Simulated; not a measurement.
Reaction (formal exchange of groups at a B–C bond): `C#CBF` + `[F][AlH2]` → `F[BH][AlH][F]` + `C#C`

Isolated molecules relaxed with PBE0-D4/def2-TZVP; ΔE leaves out vibrations. CBS: MP2 limit from def2 TZ/QZ plus the TZ coupled-cluster correction, frozen cores. This one scheme is used for every species. Functionals use def2-TZVPP. Each species was taken in one conformer, which may not be the lowest.

CCSD(T)/CBS gives +0.95 eV.

(1) Another level gave +0.99 eV. Which?
A. BLYP-D4/def2-TZVPP
B. r2SCAN-D4/def2-TZVPP
C. PBE-D4/def2-TZVPP
D. B97M-V/def2-TZVPP

(2) What do rigid-rotor, harmonic-oscillator terms from PBE0-D4/def2-TZVP frequencies (298.15 K, 1 bar) make of the CCSD(T)/CBS value? (Best estimate.)

Largest T1 diagnostic among the species: 0.015.

Results:

(1) A. BLYP-D4 0.99, r2SCAN-D4 1.04, PBE-D4 0.94, B97M-V 1.21 eV.

(2) Computed: ΔZPE = +0.04 eV, ΔH = +1.01 eV, ΔS = 3 J/(mol·K), ΔG = +1.00 eV. Modes under 50 cm⁻¹ make the entropy rough.

From BLYP to BHLYP (50 % exact exchange), in def2-TZVPP and without D4, ΔE moves by +0.04 eV. Leaving LDA and LC-ωPBE aside and taking each functional with its dispersion term where it has one, the values, not all of them listed here, spread over 0.27 eV, from ωB97X-V to B97M-V. LDA lies +0.06 eV from PBE without D4. At CCSD(T), def2-SVP lies +0.08 eV from the extrapolated value and def2-TZVPP +0.01 eV.

CCSD(T)/CBS has its own doubt, a few kJ/mol and more with outer-core shells, so smaller differences from it don't rank the levels.

Wall times of runs on species here (4 to 6 atoms): CCSD(T)/def2-SVP single point (4 runs), 0.15 to 1.1 s each; PBE0-D4/def2-TZVPP single point (4 runs), 0.3 to 1.6 s each; B97M-V/def2-TZVPP single point (4 runs), 0.85 to 6.5 s each; PBE0-D4/def2-TZVP vibrational analysis (4 runs), 3 to 47 s each. They ran on 2 to 4 threads of Arm Neoverse V2 (where recorded). Some hosts were shared, and the program was a development build.
